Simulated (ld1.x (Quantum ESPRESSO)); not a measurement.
Wu–Cohen TM dataset for polonium (Po), scalar-relativistic all-electron reference.

ld1.x (Quantum ESPRESSO) 7.5 input, shortened:

```
&input
   title='Po', zed=84., rel=1, dft='WC', iswitch=3,
   config='[Xe] 4f14 5d10 6s2 6p4'
 /
 &inputp
   pseudotype=2, tm=.true., lloc=0,
   nlcc=.false.
 /
2
6P  2  1   4.00   0.00  2.55  2.55  0.0
6S  1  0   2.00   0.00  1.80  1.80  0.0
 &test
   configts(1)='6s2 6p4'
 /
```

All-electron outer shells of the reference configuration (Wu–Cohen, scalar-relativistic, ld1.x):

```csv
shell,level (eV),outermost node (bohr),outermost maximum (bohr)
5p,-106.13,0.47,0.83
5d,-33.17,0.50,0.99
6s,-16.97,0.96,1.79
6p,-5.65,1.11,2.30
```

Results:

| Item | Value |
| --- | --- |
| Cutoffs needed | 30 Ry and 50 Ry (the cutoffs (Ry, on a coarse ladder) from which the occupation-weighted sum of valence levels, in a spherical-Bessel basis at the reference potential, stays within 10 and 1 mRy of its value at 400 Ry) |
| Ghost test | no extra level below or beside the all-electron valence levels (p, s, d, f tested) (spherical-Bessel basis up to 400 Ry, 20 bohr box) |
| Largest excitation error | -112 meV (all-electron minus pseudo) for 6s2 6p0, out of 7 test configurations |

Generation and tests took about 1.7 s on one core of a shared server CPU.
